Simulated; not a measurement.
Mc, 115 electrons, occupied as [Rn] 5f14 6d10 7s2 7p2 6f1 (a chosen configuration; the ground configuration is not known). All-electron calculation, scalar-relativistic Kohn-Sham, LDA (Slater exchange, Perdew-Zunger correlation), spin-polarised, spherical densities, point nucleus; open shells are filled with parallel spins first (spin-orbit coupling, left out, can overturn this in heavy ions). Program: a radial shooting solver on a logarithmic mesh with Libxc functionals.

Local quantities along the radius. ELF = 1/(1 + alpha^2) is the electron localisation function; alpha = (tau - tau_W)/tau_unif compares the Pauli kinetic energy density with that of the uniform gas (summed over spins). tau is taken from the large components.

r (bohr),ELF,alpha
0.001328,0.999,0.02253
0.001918,0.999,0.03589
0.002794,0.996,0.06438
0.004037,0.983,0.1313
0.005833,0.911,0.3134
0.008496,0.600,0.8160
0.01227,0.332,1.417
0.01774,0.497,1.005
0.02562,0.747,0.5814
0.03732,0.632,0.7637
0.05392,0.347,1.371
0.07791,0.637,0.7542
0.1135,0.546,0.9126
0.1639,0.425,1.163
0.2369,0.691,0.6686
0.345,0.296,1.541
0.4985,0.644,0.7433
0.7202,0.468,1.067
1.049,0.527,0.9479
1.516,0.540,0.9232
2.19,0.455,1.094
3.189,0.456,1.091
4.608,0.236,1.799
6.658,0.001,34.12
9.697,0.004,14.89
14.01,0.021,6.758
20.24,0.021,6.847
29.48,0.001,27.13

On this mesh the ELF has minima near r = 0.012, 0.054, 0.14, 0.34, 0.87 bohr, which separate the shells, and maxima near 0.026 (0.75), 0.094 (0.69), 0.24 (0.69), 0.50 (0.64), 1.3 (0.57), 3.2 (0.46).

Self-consistent cycle (total energy in hartree, residual of the potential): 1: -50636.02887, 2e+01; 2: -50638.34558, 1e+01; 3: -50633.58897, 2e+00; 4: -50632.38193, 2e-01; 5: -50632.34789, 2e-02; 6: -50632.35466, 2e-03; 7: -50632.35504, 4e-04; 8: -50632.35512, 4e-04; 9: -50632.35511, 6e-05; 10: -50632.35511, 2e-05; 11: -50632.35511, 5e-06; 12: -50632.35511, 5e-07; 13: -50632.35511, 2e-07; 14: -50632.35511, 3e-08; 15: -50632.35511, 3e-09.

The calculation behind this took 0.63 s of wall time on one thread of Arm Neoverse N1. The host was shared with other jobs, which can slow a run.
